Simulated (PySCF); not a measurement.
A survey of 29Si NMR shifts

PySCF 2.14.0 with density-fitted response routines calculation with shielding tensors at PBE0/pcSseg-1 (GIAO) and GFN2-xTB geometry; gas phase, relativity neglected, a single conformation, equivalent nuclei averaged.

Shieldings were converted by a linear fit to measured shifts: 29Si: δ = 279.94 − 0.822σ (rms 8.9 ppm, 72 shifts, 25.8 ppm with the 6 outliers that the fit left out vs TMS, solution or neat liquid). Occasional misses reach two or three times the rms, and more in compound classes unlike the fitted ones.

Problem. Give the 29Si shifts of `CC(C)[SiH2][C@@](F)(Cl)C[SiH3]`, `CN[SiH2]SCC(C)C`, `CC(C)([SiH2]N)SCC#N`, `O=S(=O)(O)[C@@]1([SiH3])C=CO[SiH2]1`, `C[C@H](CO)[SiH2][SiH3]`.

Solution. 
```
                                                                 compound                                              environment  δ (ppm)
      [CH3:1][CH:2]([CH3:3])[SiH2:4][C@@:5]([F:6])([Cl:7])[CH2:8][SiH3:9]                          Si4: silicon bonded to 2 C, 2 H    -23.9
      [CH3:1][CH:2]([CH3:3])[SiH2:4][C@@:5]([F:6])([Cl:7])[CH2:8][SiH3:9]                            Si9: silicon bonded to C, 3 H    -76.9
                                                          CN[SiH2]SCC(C)C                              silicon bonded to N, S, 2 H    -26.2
                                                      CC(C)([SiH2]N)SCC#N                              silicon bonded to C, N, 2 H    -31.7
[O:1]=[S:2](=[O:3])([OH:4])[C@@:5]1([SiH3:6])[CH:7]=[CH:8][O:9][SiH2:10]1  Si10: silicon bonded to C, O, 2 H, in a 5-membered ring     -6.1
[O:1]=[S:2](=[O:3])([OH:4])[C@@:5]1([SiH3:6])[CH:7]=[CH:8][O:9][SiH2:10]1                            Si6: silicon bonded to C, 3 H    -61.7
                            [CH3:1][C@H:2]([CH2:3][OH:4])[SiH2:5][SiH3:6]                        Si5: silicon bonded to C, Si, 2 H    -60.0
                            [CH3:1][C@H:2]([CH2:3][OH:4])[SiH2:5][SiH3:6]                           Si6: silicon bonded to Si, 3 H   -102.5
```

Problem. Match the shifts -27.5, -51.8, -63.4 ppm to `C=C[Si@@H](Cl)N=C`, `N#C[SiH2]CCCl`, `F/C(=C/CN[SiH3])C(F)F`.

Solution. -27.5: C=C[Si@@H](Cl)N=C (silicon bonded to C, Cl, N, H); -51.8: F/C(=C/CN[SiH3])C(F)F (silicon bonded to N, 3 H); -63.4: N#C[SiH2]CCCl (silicon bonded to 2 C, 2 H).

Cost: 8 timed runs behind this (PBE0/pcSseg-1 NMR shielding; inputs of 12 to 23 atoms) needed 10 s to 2.5 min of wall time each (median 84 s), on one thread of various AMD EPYC, Arm Neoverse and Intel Xeon processors. The hosts were shared with other jobs, which can slow a run.
